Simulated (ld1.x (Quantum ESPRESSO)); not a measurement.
# terbium (Tb): RRKJ pseudisation with BLYP, scalar-relativistic reference atom.

The input file (ld1.x (Quantum ESPRESSO) 7.5):

```
&input
   title='Tb', zed=65., rel=1, dft='BLYP', iswitch=3,
   config='[Xe] 4f8 5d1 6s2 6p0',
   nld=3, rlderiv=3.15, eminld=-6.0, emaxld=5.0, deld=0.02
 /
 &inputp
   pseudotype=2, tm=.false., rho0=0.005, lloc=1,
   nlcc=.true., rcore=1.25,
   file_pseudopw='Tb.UPF', file_wfcaegen='ae.wfc', file_wfcncgen='nc.wfc', file_beta='beta', file_chi='chi'
 /
3
5S  1  0   2.00   0.00  2.35  2.35  0.0
5D  3  2   1.00   0.00  2.90  2.90  0.0
5P  2  1   6.00   0.00  2.15  2.15  0.0
 &test
   configts(1)='5s2 5p6 5d1 6s2 6p0'
 /
```

Command:

```bash
ld1.x < Tb.in > Tb.out
```

Output (shortened: banner, matrices, multipoles, cross overlaps and the repeated all-electron block are left out):

```
[... start of the log left out ...]

      Integrated core pseudo-charge :   7.76

      Wfc   5S  rcut= 2.341  Estimated cut-off energy=       10.35 Ry
      Using 4 Bessel functions for this wfc, rho(0) = 0.005
      This function has    0 nodes for 0 < r <    2.341

      Wfc   5D  rcut= 2.932  Estimated cut-off energy=       27.11 Ry
      This function has    0 nodes for 0 < r <    2.932

       Warning: n=2, l=0 expected 1 nodes, found 2
       Setting wfc to zero for this iteration
       (This warning will only be printed once per wavefunction)

     ------------------- End of pseudopotential generation -------------------

     Computing logarithmic derivative in   3.14050

       Warning: n=1, l=0 expected 0 nodes, found 1
       Setting wfc to zero for this iteration
       (This warning will only be printed once per wavefunction)

       Warning: n=2, l=1 expected 0 nodes, found 1
       Setting wfc to zero for this iteration
       (This warning will only be printed once per wavefunction)

       Warning: n=3, l=2 expected 0 nodes, found 1
       Setting wfc to zero for this iteration
       (This warning will only be printed once per wavefunction)

 %%%%%%%%%%%%%%%%%%%%%%%%%%%%%%%%%%%%%%%%%%%%%%%%%%%%%%%%%%%%%%%%%%%%%%%%%%%%%%
     Error in routine run_pseudo (1):
     Errors in PS-KS equation
 %%%%%%%%%%%%%%%%%%%%%%%%%%%%%%%%%%%%%%%%%%%%%%%%%%%%%%%%%%%%%%%%%%%%%%%%%%%%%%

     stopping ...
```

The run stopped because the pseudo-atom solver did not find the valence states with the expected number of nodes, which is the usual sign of a ghost state.

The run took about 1.2 s on one core of a shared server CPU.
